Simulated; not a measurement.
S4+, configuration [Ne] 3s2 (the NIST ground configuration). All-electron calculation, scalar-relativistic Kohn-Sham, r2SCAN, spin-polarised, spherical densities, finite nucleus; meta-GGA in the generalised Kohn-Sham scheme; Fermi nuclear charge, rms radius 3.2611 fm. Program: a radial shooting solver on a logarithmic mesh with Libxc functionals.

Local quantities along the radius. ELF = 1/(1 + alpha^2) is the electron localisation function; alpha = (tau - tau_W)/tau_unif compares the Pauli kinetic energy density with that of the uniform gas (summed over spins). tau is taken from the large components.

| r (bohr) | ELF | alpha |
|---|---|---|
| 0.00561 | 1.000 | 0.01071 |
| 0.007075 | 1.000 | 0.01134 |
| 0.008923 | 1.000 | 0.01222 |
| 0.01125 | 1.000 | 0.01348 |
| 0.01419 | 1.000 | 0.01530 |
| 0.0179 | 1.000 | 0.01798 |
| 0.02257 | 1.000 | 0.02208 |
| 0.02869 | 0.999 | 0.02894 |
| 0.03618 | 0.998 | 0.04038 |
| 0.04563 | 0.996 | 0.06144 |
| 0.05755 | 0.989 | 0.1039 |
| 0.07258 | 0.962 | 0.1980 |
| 0.09153 | 0.848 | 0.4226 |
| 0.1154 | 0.531 | 0.9391 |
| 0.1456 | 0.254 | 1.715 |
| 0.1836 | 0.240 | 1.777 |
| 0.2334 | 0.482 | 1.036 |
| 0.2943 | 0.750 | 0.5776 |
| 0.3712 | 0.856 | 0.4107 |
| 0.4681 | 0.864 | 0.3963 |
| 0.5903 | 0.754 | 0.5706 |
| 0.7444 | 0.321 | 1.455 |
| 0.9388 | 0.084 | 3.307 |
| 1.184 | 0.326 | 1.439 |
| 1.493 | 0.933 | 0.2683 |
| 1.898 | 0.998 | 0.04787 |
| 2.394 | 1.000 | 0.01029 |
| 3.019 | 1.000 | 0.002579 |
| 3.807 | 1.000 | 0.0008127 |
| 4.801 | 1.000 | 0.0002820 |

On this mesh the ELF has minima near r = 0.16, 0.94 bohr, which separate the shells, and maxima near 0.42 (0.87).

The run behind this took 0.09 s of wall time on one thread of Arm Neoverse V2. The host was shared, so the time is rough.
